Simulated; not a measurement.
`CN([SiH3])CO` and `CN([SiH3])[SiH2]O` differ in one atom or group.

PBE0-D4/def2-TZVP geometries, multiplicity 1. Each molecule was computed in one conformer, which needn't be the lowest.

```tsv
property	`CN([SiH3])CO`
HOMO energy (B3LYP/def2-TZVPP) / eV	-6.62
size of the dipole moment (ωB97M-V/def2-TZVPP) / D	0.78
LUMO energy (PBE/def2-TZVPP) / eV	-0.40
HOMO–LUMO gap (B3LYP/def2-TZVPP) / eV	6.82
LUMO energy (B3LYP/def2-TZVPP) / eV	0.20
HOMO energy (PBE/def2-TZVPP) / eV	-5.51
```

**Question.** What does the change do to each property? (Estimate.)

**Answer.** The calculation gave: 
| property | `CN([SiH3])[SiH2]O` | shift |
| --- | --- | --- |
| HOMO energy (B3LYP/def2-TZVPP) / eV | -7.04 | -0.42 |
| size of the dipole moment (ωB97M-V/def2-TZVPP) / D | 2.13 | 1.35 |
| LUMO energy (PBE/def2-TZVPP) / eV | -0.57 | -0.17 |
| HOMO–LUMO gap (B3LYP/def2-TZVPP) / eV | 7.07 | 0.25 |
| LUMO energy (B3LYP/def2-TZVPP) / eV | 0.04 | -0.16 |
| HOMO energy (PBE/def2-TZVPP) / eV | -5.95 | -0.44 |

With PBE0 the HOMO falls by 0.44 eV and the LUMO falls by 0.16 eV, so the gap widens by about 0.28 eV. PBE moves the HOMO by -0.44 eV and ωB97M-V by -0.44 eV. Dipoles are sizes alone; their direction can turn.

Positive LUMOs are unbound, so they and the gaps depend on the basis.

B3LYP here is the variant with VWN-RPA as its local correlation; programs differ in this.

Wall times of runs on species here (14 atoms): B97M-V/def2-TZVPP single point, 5 s; PBE0-D4/def2-TZVP vibrational analysis, 2 min. They ran on 4 threads of Intel Xeon 6975P-C. The hosts were shared with other jobs. The program was a development build.
